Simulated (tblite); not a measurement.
Compound: C3H10BNS.
SMILES with atom numbers: `[CH3:1][CH2:2][NH:3][BH:4][S:5][CH3:6]` (hydrogens: H7, H8, H9 on C1; H10, H11 on C2; H12 on N3; H13 on B4; H14, H15, H16 on C6)

Computed with GFN2-xTB (tblite), gas phase: L-BFGS steps from a force-field or distance-geometry start until the largest atomic force falls under 0.01 eV/Å.

Step 17: E = -515.8204 eV
```
atom  x, y, z in Å  |  force x, y, z in eV/Å
C1     -2.5391    0.0407    0.4577    0.094   0.149  -0.142
C2     -1.2744    0.2926   -0.3699    0.047  -0.152   0.116
N3     -0.3701   -0.7815    0.0202    0.034   0.079  -0.291
B4      0.7238   -0.7789    0.8459   -0.037  -0.111  -0.225
S5      1.5044    0.8060    1.3563    0.045   0.107   0.079
C6      2.8430    0.6439    0.1308    0.285   0.025  -0.250
H7     -3.4065    0.5907    0.0899    0.165  -0.064   0.108
H8     -2.3104    0.3270    1.4885   -0.284  -0.122  -0.181
H9     -2.7324   -1.0395    0.4156   -0.269   0.374   0.112
H10    -0.8153    1.2618   -0.1409   -0.088  -0.206   0.051
H11    -1.4603    0.2450   -1.4579   -0.019  -0.070   0.330
H12    -0.7526   -1.6624   -0.2966    0.126  -0.088   0.034
H13     1.2494   -1.7961    1.0962    0.069   0.033   0.033
H14     2.8864   -0.3701   -0.2560   -0.049  -0.026   0.055
H15     2.6406    1.3312   -0.6852   -0.067   0.026  -0.063
H16     3.8059    0.8987    0.5617   -0.052   0.045   0.233
```

Step 18: E = -515.8420 eV
```
atom  x, y, z in Å  |  force x, y, z in eV/Å
C1     -2.5438    0.0482    0.4563    0.215   0.090  -0.138
C2     -1.2677    0.2832   -0.3579   -0.031  -0.081   0.048
N3     -0.3680   -0.7946    0.0153   -0.045  -0.008  -0.160
B4      0.7283   -0.7814    0.8345    0.125  -0.094  -0.116
S5      1.4895    0.8229    1.3460    0.082  -0.119  -0.050
C6      2.8439    0.6450    0.1260    0.023   0.068  -0.015
H7     -3.3933    0.6155    0.0725    0.159  -0.106   0.172
H8     -2.3141    0.3225    1.4881   -0.325  -0.044  -0.121
H9     -2.7464   -1.0291    0.4160   -0.315   0.342   0.064
H10    -0.8043    1.2492   -0.1248   -0.072  -0.205   0.041
H11    -1.4529    0.2377   -1.4415   -0.048  -0.025   0.167
H12    -0.7629   -1.6784   -0.2835    0.168  -0.014   0.015
H13     1.2778   -1.7940    1.0704    0.021   0.126   0.045
H14     2.8791   -0.3709   -0.2483   -0.014  -0.071   0.010
H15     2.6322    1.3304   -0.6833   -0.014   0.077  -0.187
H16     3.7949    0.9028    0.5704    0.073   0.066   0.225
```

Step 19: E = -515.8586 eV
```
atom  x, y, z in Å  |  force x, y, z in eV/Å
C1     -2.5448    0.0519    0.4553    0.178   0.033  -0.063
C2     -1.2676    0.2744   -0.3495   -0.049   0.024  -0.028
N3     -0.3639   -0.7968    0.0016    0.142  -0.080   0.117
B4      0.7345   -0.7811    0.8217   -0.046   0.162  -0.137
S5      1.4916    0.8269    1.3416    0.080  -0.196  -0.114
C6      2.8524    0.6448    0.1197   -0.146   0.075   0.178
H7     -3.3793    0.6278    0.0594    0.073  -0.072   0.180
H8     -2.3246    0.3157    1.4870   -0.286   0.072   0.017
H9     -2.7604   -1.0182    0.4247   -0.338   0.168  -0.018
H10    -0.8078    1.2379   -0.1141   -0.006  -0.110   0.035
H11    -1.4596    0.2278   -1.4245   -0.083   0.032  -0.087
H12    -0.7556   -1.6833   -0.2845    0.107  -0.089  -0.044
H13     1.2747   -1.7827    1.0655    0.174  -0.113   0.082
H14     2.8806   -0.3734   -0.2458    0.027  -0.069  -0.024
H15     2.6288    1.3316   -0.6816    0.044   0.097  -0.261
H16     3.7935    0.9057    0.5795    0.130   0.067   0.165
```

Step 20: E = -515.8714 eV
```
atom  x, y, z in Å  |  force x, y, z in eV/Å
C1     -2.5419    0.0624    0.4491    0.068  -0.040   0.045
C2     -1.2597    0.2671   -0.3411   -0.033  -0.002  -0.065
N3     -0.3658   -0.8132    0.0051    0.093  -0.145   0.147
B4      0.7417   -0.7880    0.8094    0.167   0.031   0.004
S5      1.4739    0.8389    1.3300    0.091  -0.347  -0.184
C6      2.8467    0.6499    0.1180   -0.199   0.098   0.200
H7     -3.3691    0.6442    0.0582    0.001   0.047   0.078
H8     -2.3358    0.3146    1.4825   -0.208   0.135   0.149
H9     -2.7824   -0.9983    0.4193   -0.308   0.010  -0.062
H10    -0.7915    1.2227   -0.1008    0.031  -0.046   0.050
H11    -1.4460    0.2269   -1.4139   -0.102   0.033  -0.211
H12    -0.7679   -1.7016   -0.2657    0.131  -0.020  -0.062
H13     1.3185   -1.7870    1.0395   -0.006   0.138   0.039
H14     2.8685   -0.3743   -0.2368    0.073   0.021  -0.019
H15     2.6214    1.3327   -0.6903    0.119   0.030  -0.177
H16     3.7818    0.9121    0.5936    0.080   0.056   0.070
```

**Question.** Estimate the geometry and energy of step 21. (The exact step hangs on the optimiser's Hessian estimate; all steps are aligned on step 20, rigid shifts and turns removed.)

**Answer.** E = -515.8838 eV, largest force 0.286 eV/Å
```
atom  x, y, z in Å  |  force x, y, z in eV/Å
C1     -2.5383    0.0645    0.4484   -0.109  -0.044   0.107
C2     -1.2589    0.2622   -0.3386    0.019  -0.038  -0.088
N3     -0.3638   -0.8180    0.0052    0.016  -0.122   0.090
B4      0.7462   -0.7878    0.8021    0.186   0.007   0.056
S5      1.4730    0.8345    1.3242    0.057  -0.232  -0.110
C6      2.8459    0.6528    0.1191   -0.101   0.065   0.105
H7     -3.3601    0.6502    0.0567   -0.047   0.108   0.031
H8     -2.3475    0.3149    1.4834   -0.129   0.152   0.193
H9     -2.7985   -0.9894    0.4202   -0.260  -0.086  -0.084
H10    -0.7904    1.2142   -0.0942    0.069   0.023   0.038
H11    -1.4492    0.2243   -1.4106   -0.081   0.034  -0.221
H12    -0.7637   -1.7064   -0.2649    0.106  -0.052  -0.071
H13     1.3249   -1.7815    1.0352    0.028   0.068   0.038
H14     2.8692   -0.3745   -0.2350    0.093   0.098  -0.005
H15     2.6220    1.3339   -0.6954    0.152  -0.026  -0.085
H16     3.7816    0.9151    0.6003    0.002   0.044   0.005
```

The energy changes by -0.0123 eV. The first-order estimate −F·Δx gives -0.0157 eV and the mean of the old and new forces, exact on a quadratic surface, -0.0124 eV. The step makes an angle of 57° with the force vector and moves no atom by more than 0.018 Å.

The cost below is that of the whole relaxation. Time: 1.7 s wall. Hardware: an Arm Neoverse N1 with one thread, no GPU, on a shared host.
